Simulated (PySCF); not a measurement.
Precursor series Mo OH-CH3. Isolated molecules, 0 K electronic values unless said otherwise. One relaxed conformer stands for each flexible species; it need not be the lowest.

The HOMO from two functionals at the same geometries (BP86-D3(BJ)/def2-SVP), both in PySCF: PBE-D3(BJ)/def2-TZVP and B3LYP-D3(BJ)/def2-TZVP. B3LYP has the VWN-RPA correlation part, as in Gaussian. 

```json
[
 {"species": "0 of 6 OH replaced by CH3 ([Mo(OH)6])", "B3LYP-D3(BJ)/def2-TZVP (eV)": "-8.57"},
 {"species": "1 of 6 OH replaced by CH3", "B3LYP-D3(BJ)/def2-TZVP (eV)": "-7.83"},
 {"species": "4 of 6 OH replaced by CH3 ([Mo(OH)2(CH3)4])", "B3LYP-D3(BJ)/def2-TZVP (eV)": "-7.14"},
 {"species": "6 of 6 OH replaced by CH3 ([Mo(CH3)6])", "B3LYP-D3(BJ)/def2-TZVP (eV)": "-6.80"}
]
```

Q: What does PBE-D3(BJ)/def2-TZVP give for each?

A: 
- 0 of 6 OH replaced by CH3 ([Mo(OH)6]): -7.16
- 1 of 6 OH replaced by CH3: -6.60
- 4 of 6 OH replaced by CH3 ([Mo(OH)2(CH3)4]): -6.07
- 6 of 6 OH replaced by CH3 ([Mo(CH3)6]): -5.85
Over these rows, drawn at random from the members with no instability flagged (it was tested for open shells, ions and some series alone), PBE minus B3LYP-D3(BJ): mean +1.17 eV, from +0.95 eV to +1.42 eV.
